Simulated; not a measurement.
Molecule: SeO$_{2}$, net charge 0, triplet state. SMILES of the parent species: O=[Se]=O
Coordinates optimised at B3LYP-D3(BJ)/def2-TZVP:
```xyz
3

O     -1.2548     0.7275    -0.0001
Se     0.0274    -0.3827    -0.0002
O      1.1383     0.8989     0.0009
```
Charge 0, spin multiplicity 3.

Problem. Give the harmonic wavenumbers at B3LYP-D3(BJ)/def2-TZVP (finite differences of forces, unscaled).

Solution. 299, 389, 849 cm⁻¹. Zero-point energy 2.2 kcal/mol.

Problem. From these and the geometry, give the ideal-gas thermochemistry at 298.15 K and 1 atm (rigid rotor, harmonic oscillator).

Solution. Point group C2v, rotational symmetry number 2. Rotational constants 15.44, 10.97, 6.415 GHz. S(trans) 40.03, S(rot) 21.83, S(vib) 2.60, S(elec, spin only) 2.18, S 66.6 cal/(mol K). H(298) - H(0) 2.88 kcal/mol; G - E(el) -14.8 kcal/mol.
